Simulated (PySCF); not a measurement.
Isomers of C8H8O2.

All values: B3LYP/def2-SVPD (PySCF) at PBE0-D3(BJ)/def2-SVP geometries, gas phase, one conformer each. Core orbitals are frozen in the response; Δα² is half the sum of the squared differences of the principal polarisabilities.

Question: Rank by polarisability anisotropy Δα, highest first.
A. `[CH3:1][c:2]1[cH:3][cH:4][cH:5][cH:6][c:7]1[C:8](=[O:9])[OH:10]` with C6–C7–C8–O9 180°, C7–C8–O10–H 180° (o-toluic acid)
B. `[O:1]=[C:2]([OH:3])[CH2:4][c:5]1[cH:6][cH:7][cH:8][cH:9][cH:10]1` with O1–C2–O3–H 2°, O1–C2–C4–C5 -89°, C2–C4–C5–C6 80°
C. `[CH3:1][O:2][c:3]1[cH:4][cH:5][c:6]([CH:7]=[O:8])[cH:9][cH:10]1` with C1–O2–C3–C4 -1°, C5–C6–C7–O8 0°
D. `[O:1]=[C:2]([OH:3])[C:4]1=[CH:5][CH:6]=[CH:7][CH2:8][CH:9]=[CH:10]1` with O1–C2–O3–H 0°, O1–C2–C4–C5 8°, C4–C5–C6–C7 32°, C6–C7–C8–C9 -68°, C7–C8–C9–C10 69°, C2–C4–C10–C9 156°

Answer: C (12.53 Å³), A (9.63 Å³), D (9.27 Å³), B (6.70 Å³).

Question: Rank by mean static polarisability, lowest first.
A. `[CH3:1][O:2][c:3]1[cH:4][cH:5][c:6]([CH:7]=[O:8])[cH:9][cH:10]1` with C1–O2–C3–C4 -1°, C5–C6–C7–O8 0° (p-anisaldehyde)
B. `[O:1]=[C:2]([OH:3])[CH2:4][c:5]1[cH:6][cH:7][cH:8][cH:9][cH:10]1` with O1–C2–O3–H 2°, O1–C2–C4–C5 -89°, C2–C4–C5–C6 80°
C. `[CH3:1][c:2]1[cH:3][cH:4][cH:5][cH:6][c:7]1[C:8](=[O:9])[OH:10]` with C6–C7–C8–O9 180°, C7–C8–O10–H 180° (o-toluic acid)
D. `[O:1]=[C:2]([OH:3])[C:4]1=[CH:5][CH:6]=[CH:7][CH2:8][CH:9]=[CH:10]1` with O1–C2–O3–H 0°, O1–C2–C4–C5 8°, C4–C5–C6–C7 32°, C6–C7–C8–C9 -68°, C7–C8–C9–C10 69°, C2–C4–C10–C9 156°

Answer: B (14.68 Å³), C (15.11 Å³), D (15.46 Å³), A (15.96 Å³).

Question: Rank by vertical ionisation energy (ΔSCF), lowest first.
A. `[CH3:1][O:2][c:3]1[cH:4][cH:5][c:6]([CH:7]=[O:8])[cH:9][cH:10]1` with C1–O2–C3–C4 -1°, C5–C6–C7–O8 0°
B. `[CH3:1][c:2]1[cH:3][cH:4][cH:5][cH:6][c:7]1[C:8](=[O:9])[OH:10]` with C6–C7–C8–O9 180°, C7–C8–O10–H 180° (o-toluic acid)
C. `[O:1]=[C:2]([OH:3])[CH2:4][c:5]1[cH:6][cH:7][cH:8][cH:9][cH:10]1` with O1–C2–O3–H 2°, O1–C2–C4–C5 -89°, C2–C4–C5–C6 80°

Answer: A (8.63 eV), C (8.94 eV), B (9.09 eV).

All values together:

| SMILES | μ (D) | HOMO (eV) | LUMO (eV) | α (Å³) | Δα (Å³) | ΔSCF removal energy (eV) |
| --- | --- | --- | --- | --- | --- | --- |
| Cc1ccccc1C(=O)O | 1.68 | -7.13 | -1.71 | 15.11 | 9.63 | 9.09 |
| O=C(O)C1=CC=CCC=C1 | 2.44 | -6.62 | -2.10 | 15.46 | 9.27 | – |
| O=C(O)Cc1ccccc1 | 1.68 | -7.03 | -0.91 | 14.68 | 6.70 | 8.94 |
| COc1ccc(C=O)cc1 | 4.23 | -6.75 | -1.85 | 15.96 | 12.53 | 8.63 |

Conformers: `[CH3:1][c:2]1[cH:3][cH:4][cH:5][cH:6][c:7]1[C:8](=[O:9])[OH:10]` with C6–C7–C8–O9 180°, C7–C8–O10–H 180°; `[O:1]=[C:2]([OH:3])[C:4]1=[CH:5][CH:6]=[CH:7][CH2:8][CH:9]=[CH:10]1` with O1–C2–O3–H 0°, O1–C2–C4–C5 8°, C4–C5–C6–C7 32°, C6–C7–C8–C9 -68°, C7–C8–C9–C10 69°, C2–C4–C10–C9 156°; `[O:1]=[C:2]([OH:3])[CH2:4][c:5]1[cH:6][cH:7][cH:8][cH:9][cH:10]1` with O1–C2–O3–H 2°, O1–C2–C4–C5 -89°, C2–C4–C5–C6 80°; `[CH3:1][O:2][c:3]1[cH:4][cH:5][c:6]([CH:7]=[O:8])[cH:9][cH:10]1` with C1–O2–C3–C4 -1°, C5–C6–C7–O8 0°.

A dash marks a removal energy that wasn't run or isn't settled.

Run times: 4 timed runs behind this (TDDFT B3LYP/def2-SVPD; inputs of 18 atoms) needed 88 s to 14 min of wall time each, on one thread (processor not recorded).
